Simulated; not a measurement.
All-electron atom: Rn LXXXIV in [He] 2s1.

Method: non-relativistic Kohn-Sham, PBE, spin-polarised, spherical densities, point nucleus; open shells are filled with parallel spins first (spin-orbit coupling, left out, can overturn this in heavy ions); relativity is left out, which matters for an element this heavy; computed with a radial shooting solver on a logarithmic mesh with Libxc functionals.

Energy parts (hartree):
| part | energy |
|---|---|
| total | -8232.0873 |
| kinetic | 8232.0281 |
| electron-nucleus | -16552.1645 |
| Hartree | 148.9600 |
| exchange-correlation | -60.9109 |

Orbitals (lengths in bohr, moments of r in powers of bohr; <r^-3> diverges for s and p1/2; r(90%) holds 90 % of the orbital's charge):
orbital  occ.  eigenvalue (hartree)  <1/r>  r(90%)  <r^-3>      <r>
1s up       1             -3607.469  85.65  0.0311       -  0.01753
1s down     1             -3606.553  85.65  0.0311       -  0.01753
2s up       1             -885.8617  21.16   0.108       -  0.07077
2p up       0             -879.7313  21.09  0.0949   25160  0.05931
3s up       0             -390.2182  9.365   0.230       -   0.1599

The highest occupied level is 2s up at -24106 eV. The electron density at the nucleus is 4.262e+05 e/bohr^3.

Cost: the calculation behind this needed 0.05 s of wall time on one thread (processor not recorded).
